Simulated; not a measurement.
Reaction (ligand exchange at a Ga–O bond): `[F][GaH][O][GeH3]` + ethanol → `CC[O][GaH][F]` + `[OH][GeH3]`

Computed with an electronic-structure code on PBE0-D4/def2-TZVP structures; ΔE is electronic, products minus reactants. CBS: MP2 limit from def2 TZ/QZ plus the TZ coupled-cluster correction, frozen cores. Functionals use def2-TZVPP. For Ga, Ge outer-core shells are correlated without core-valence functions, which leaves a few kJ/mol of doubt a bond. Scalar relativity is left out up to krypton. Each species was taken in one conformer, which may not be the lowest.

`[F][GaH][O][GeH3]`:

Z-matrix (Å, degrees):
```
Ge
O 1 1.781
H 1 1.538 2 109.3
H 1 1.538 2 109.3 3 121.3
H 1 1.536 2 105.3 3 -119.4
Ga 2 1.760 1 129.4 3 -60.6
F 6 1.758 2 112.7 1 -0.1
H 6 1.539 2 126.5 1 179.9
```

`CCO`:

```xyz
9

C    -0.223    0.567   -0.680
C    -0.237   -0.468    0.424
O     1.048   -0.976    0.716
H    -1.238    0.900   -0.913
H     0.224    0.156   -1.588
H     0.354    1.449   -0.385
H    -0.832   -1.334    0.123
H    -0.707   -0.053    1.326
H     1.610   -0.242    0.976
```

`CC[O][GaH][F]`:

```xyz
11

C     0.626    0.476   -1.201
C     0.515   -0.752   -0.326
O    -0.783   -0.898    0.220
Ga   -1.370    0.059    1.583
F    -0.155    1.130    2.267
H     1.612    0.526   -1.670
H     0.492    1.386   -0.609
H    -0.130    0.454   -1.989
H     1.272   -0.712    0.467
H     0.709   -1.654   -0.916
H    -2.789   -0.014    2.174
```

`[OH][GeH3]`:

```xyz
6

O     1.346    0.140    0.224
Ge   -0.401   -0.174    0.057
H     1.652    0.843   -0.352
H    -0.677   -1.310    1.044
H    -0.723   -0.593   -1.391
H    -1.199    1.094    0.418
```

**Question.** Is it downhill or uphill in electronic energy at CCSD(T)/CBS, and by how much? (An estimate is asked.)

**Answer.** Computed: Uphill: ΔE = +12.9 kJ/mol.

**Question.** What do these levels give: CAM-B3LYP-D4, r2SCANh, RPA@PBE/def2-TZVPP, MP2/def2-TZVPP, CCSD/def2-TZVPP, HF/def2-QZVPP? (An estimate is asked.)

**Answer.** The program gave: CAM-B3LYP-D4 11.7, r2SCANh 12.3, RPA@PBE/def2-TZVPP 12.6, MP2/def2-TZVPP 13.4, CCSD/def2-TZVPP 14.2, HF/def2-QZVPP 19.7 kJ/mol.

Largest T1 diagnostic among the species: 0.014.

From BLYP to BHLYP (50 % exact exchange), in def2-TZVPP and without D4, ΔE moves by +4.5 kJ/mol. At CCSD(T), def2-SVP lies +4.0 kJ/mol from the extrapolated value and def2-TZVPP +0.4 kJ/mol.

Wall-clock times of runs on species here (6 to 11 atoms): PBE0-D4/def2-TZVPP single point (4 runs), 0.4 to 3.8 s each on 2 to 4 threads; B3LYP-D4/def2-TZVPP single point (4 runs), 0.55 to 6 s each on 2 to 4 threads; CCSD(T)/def2-SVP single point (4 runs), 0.45 to 12 s each on 2 to 4 threads; PBE0-D4/def2-TZVP relaxation (4 runs), 2.2 s to 2 min each on 2 to 4 threads; CCSD(T)/def2-QZVPP single point, 29 s on 4 threads; PBE0-D4/def2-TZVP vibrational analysis (4 runs), 11 s to 3.2 min each on 2 to 4 threads. They ran on various AMD EPYC, Arm Neoverse and Intel Xeon processors (where recorded). Some hosts were shared with other jobs. The program was a development build.
